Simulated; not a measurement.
`C[Si](F)(Cl)C#N` + `N=C=O` → `C[Si](F)(Cl)N=C=O` + `C#N` at 700 K and 1 bar (ligand exchange at the Si–C bond).

Isolated molecules relaxed with PBE0-D4/def2-TZVP; ΔE leaves out vibrations. CCSD(T)/CBS adds triple-zeta CCSD(T) − MP2 to the extrapolated MP2 energy (def2 sets, frozen cores). This one scheme is used for every species. Each species was taken in one conformer, which may not be the lowest.

| species | CCSD(T)/CBS energy (Eh) | H − E (kJ/mol) | S (J/(mol·K)) |
| --- | --- | --- | --- |
| `C[Si](F)(Cl)C#N` | -981.39630 | 210.9 | 478.8 |
| `N=C=O` | -168.51995 | 89.3 | 283.6 |
| `C[Si](F)(Cl)N=C=O` | -1056.62222 | 234.4 | 526.0 |
| `C#N` | -93.32098 | 68.7 | 235.2 |

H − E and S are ideal-gas, rigid-rotor, harmonic terms from PBE0-D4/def2-TZVP, for one conformer and one mirror image of each species. 1 Eh = 2625.50 kJ/mol, R = 8.31446 J/(mol·K).

By hand: ΔE, ΔH, ΔS and ΔG.

ΔE = (-1056.62222) + (-93.32098) − (-981.39630) − (-168.51995) = -0.02695 Eh = -70.8 kJ/mol. Δ(H − E) = 234.4 + 68.7 − 210.9 − 89.3 = 2.9, so ΔH = -67.9 kJ/mol. ΔS = 526.0 + 235.2 − 478.8 − 283.6 = -1.2 J/(mol·K). ΔG = -67.9 − 700 × (-1.2)/1000 = -67.1 kJ/mol.

By hand: the equilibrium constant, and the temperature at which ΔG would vanish if ΔH and ΔS stayed fixed.

log₁₀ K = −ΔG/(RT ln 10) = 5.0. ΔG = 0 at ΔH/ΔS = 56583 K, far beyond where these terms or the molecules hold.

The number of gas molecules stays the same, so ΔS is small and ΔH decides. A doubt of 5 kJ/mol in ΔE shifts log₁₀ K by 0.4 here. Other conformers and mirror images would add mixing entropy, several J/(mol·K) or more a flexible species. Modes under 60 cm⁻¹, often nearly free rotors, make the harmonic entropy too high. These are equilibria of isolated gas molecules and say nothing of rates. Largest T1 diagnostic: 0.018 (customary marks: 0.02 for closed shells, 0.045 for open ones).

Wall times of runs on species here (3 to 10 atoms): PBE0-D4/def2-TZVP relaxation (4 runs), 1.3 to 50 s each on 2 threads, plus one NVIDIA H100 GPU for 2 of the runs; PBE0-D4/def2-TZVP vibrational analysis (4 runs), 3.6 s to 2.5 min each on 2 threads, plus one NVIDIA H100 GPU for 2 of the runs. The processor was AMD EPYC 7R13 (where recorded). Some hosts and some GPUs were shared, so the times are rough. The program was a development build.
